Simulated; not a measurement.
Correlation energies from several functionals, in hartree. Species: Sb [Kr] 4d10 5s2 5p3; Am [Rn] 5f7 7s2; He [He]. Method: non-relativistic Kohn-Sham, PBE, spin-polarised, spherical densities, point nucleus; computed with a radial shooting solver on a logarithmic mesh with Libxc functionals. Every spin shell is full or empty, so the densities are truly spherical. Functionals are evaluated on that one density, not self-consistently.

functional       Sb       Am         He
PW92        -4.8336  -10.017   -0.11173
VWN5        -4.8551  -10.056   -0.11212
Chachiyo    -4.7689  -9.9052   -0.10869
LYP         -2.5542  -5.1573  -0.043690
AM05        -4.5055  -9.4709  -0.097180
OP (B88)    -2.4749  -5.0639  -0.051122
TPSS        -2.7029  -5.9702  -0.042310
r2SCAN      -2.7166  -6.0531  -0.037704
B95         -3.2835  -7.4560  -0.041619

Time and hardware: 3 timed runs behind this took 0.05 to 0.23 s of wall time each, on one thread (processor not recorded).
